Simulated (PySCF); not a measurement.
Mo(H2O)(CO)5, C5H2MoO6 (singlet state).
Bonds: Mo1–O2, Mo1–C5, Mo1–C7, Mo1–C9, Mo1–C11, Mo1–C13, C5–O6, C7–O8, C9–O10, C11–O12, C13–O14. Hydrogens: H3, H4 on O2.

The calculation used PBE0-D3(BJ)/def2-SVP geometry optimisation, gas phase, def2 core potentials past Kr (PySCF).

Question: Give the optimised bond lengths and angles.

Answer: 
```
                    bond  length (pm)
                  Mo1–O2        233.5
                  Mo1–C5        195.9
                  Mo1–C7        205.3
Mo1–C9, Mo1–C11, Mo1–C13        204.2
            O2–H3, O2–H4         96.4
                   C5–O6        115.2
  C7–O8 and 3 like bonds        114.5
```

Bonds in one row agree within 1 pm and their mean is given. A selection of angles:
```
     angle  degrees
 O2–Mo1–C5    179.3
 O2–Mo1–C7     90.4
 O2–Mo1–C9     92.2
 C5–Mo1–C7     88.9
C5–Mo1–C11     88.5
 C7–Mo1–C9    177.4
C7–Mo1–C11     89.6
 Mo1–C5–O6    179.9
 Mo1–C7–O8    176.8
 H3–O2–Mo1    112.4
 H4–O2–Mo1    112.3
```

O2 (oxygen bonded to Mo and 2 H) is pyramidal (angles 112.4°, 112.3° and 105.5°, sum 330.2°, 0.39 Å off the plane of its three neighbours). Mo1 (molybdenum bonded to 5 C and O) is octahedral (the three widest angles are 179.3°, 177.4° and 176.8°, the others run from 88.4° to 92.2°). The C–Mo distances run from 1.959 Å (Mo1–C5) to 2.053 Å (Mo1–C7), a spread of 0.094 Å.

Point group: Cs (tolerance 0.08 Å). No frequency check.

Time and hardware: the PBE0-D3(BJ)/def2-SVP geometry optimisation behind this (14 atoms in its input) took 4.4 min (wall time) on one thread of Arm Neoverse V1, with a peak memory of 0.91 GiB. The host was shared with other jobs, which can slow a run.
